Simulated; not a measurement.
Cn, 112 electrons, occupied as [Rn] 5f14 6d10 7s2 (a chosen configuration; the ground configuration is not known). Method: Dirac Kohn-Sham, LDA (Slater exchange, Perdew-Zunger correlation), spin-unpolarised, spherical densities, finite nucleus; Fermi nuclear charge, rms radius 6.07 fm (estimated from 0.836 A^(1/3) + 0.57 fm); computed with a radial shooting solver on a logarithmic mesh with Libxc functionals.

Normalised radial functions P(r) = r R(r) (large component), r in bohr:

r,6d5/2
0.001328,0.0000
0.001814,0.0001
0.002478,0.0002
0.003386,0.0004
0.004588,0.0010
0.006268,0.0023
0.008564,0.0051
0.0117,0.0113
0.01598,0.0237
0.02184,0.0472
0.02983,0.0864
0.04043,0.1395
0.05523,0.1924
0.07546,0.1989
0.1031,0.0995
0.1408,-0.1066
0.1924,-0.2712
0.2628,-0.1684
0.3562,0.1827
0.4866,0.4089
0.6648,0.1451
0.9083,-0.4152
1.241,-0.7925
1.695,-0.7888
2.316,-0.5557
3.139,-0.3065
4.288,-0.1274
5.858,-0.0378
8.003,-0.0072

6d5/2: eigenvalue -7.216 eV, 3 radial nodes at r = 0.121, 0.308, 0.724 bohr, <r> = 1.83 bohr, 90 % of the charge inside 2.82 bohr.

Cost: the run behind this needed 0.27 s (wall time) on one thread (processor not recorded).
